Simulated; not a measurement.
All-electron atom: Si8+ in [He] 2s2 2p2.

All-electron calculation, scalar-relativistic Kohn-Sham, BLYP, spin-polarised, spherical densities, finite nucleus; open shells are filled with parallel spins first; Fermi nuclear charge, rms radius 3.1224 fm. Program: a radial shooting solver on a logarithmic mesh with Libxc functionals.

Energy parts (eV):
part                      energy
total                  -6864.357
kinetic                 6889.819
electron-nucleus      -14822.304
Hartree                 1454.709
exchange-correlation    -386.581

Orbitals (lengths in bohr, moments of r in powers of bohr; r(max) is where P^2 peaks; r(90%) holds 90 % of the orbital's charge):
| orbital | occ. | eigenvalue (eV) | r(90%) | r(max) |
|---|---|---|---|---|
| 1s up | 1 | -2074.800 | 0.198 | 0.07257 |
| 1s down | 1 | -2069.964 | 0.198 | 0.07249 |
| 2s up | 1 | -363.1091 | 0.774 | 0.4228 |
| 2s down | 1 | -352.9644 | 0.783 | 0.4258 |
| 2p up | 2 | -328.4393 | 0.724 | 0.3460 |
| 2p down | 0 | -316.8957 | 0.737 | 0.3497 |

The highest occupied level is 2p up at -328.44 eV. The density falls to 0.001 e/bohr^3 at r = 1.43 bohr. For comparison, the ionisation energy in NIST's Atomic Spectra Database is 351.3 eV (semi-empirical). In exact Kohn-Sham theory the highest level is minus the ionisation energy, but local and semilocal functionals leave it too shallow, through self-interaction and a potential that decays too fast; potentials with the right tail come closer. The electron density at the nucleus is 1949 e/bohr^3 (large components only).

Run time: the run behind this needed 0.12 s of wall time on one thread (processor not recorded).
